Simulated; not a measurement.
C2F2N2O2Ti (`O=C=[N][Ti]([F])([F])[N]=C=O`), relaxed with RKS PBE-D4/def2-SVP from a rough embedded geometry. The force threshold is 0.03 eV/Å; the program also tests the step.

The species carries charge 0 and has multiplicity 1.

Start:

```xyz
9

O    -2.730   -0.646   -1.072
C    -1.654    0.034   -1.274
N    -0.592    0.747   -1.480
Ti    1.079    0.323   -0.540
F     2.480    1.590   -1.036
F     1.698   -1.464   -0.859
N     0.766    0.533    1.517
C    -0.101   -0.189    2.069
O    -0.946   -0.928    2.674
```

Q: By how much does the energy fall, and how many steps does the optimiser take? (Estimate.)

A: the program gave: 60.21 kcal/mol, in 18 steps, 1 of them rejected.

Q: Which bonds change most? (An estimate is asked.)

A: Computed: Ti4–N7 from 2.091 to 1.873 Å; Ti4–F5 from 1.953 to 1.745 Å; Ti4–F6 from 1.918 to 1.746 Å; O1–C2 from 1.289 to 1.178 Å.

Q: Give the relaxed structure. (Best estimate.)

A: the program gave:
```xyz
9

O    -2.838    0.071   -2.515
C    -1.813    0.077   -1.933
N    -0.750    0.083   -1.329
Ti    0.879    0.099   -0.403
F     1.699    1.615   -0.677
F     1.887   -1.211   -0.963
N     0.535   -0.112    1.427
C     0.309   -0.246    2.621
O     0.092   -0.375    3.772
```
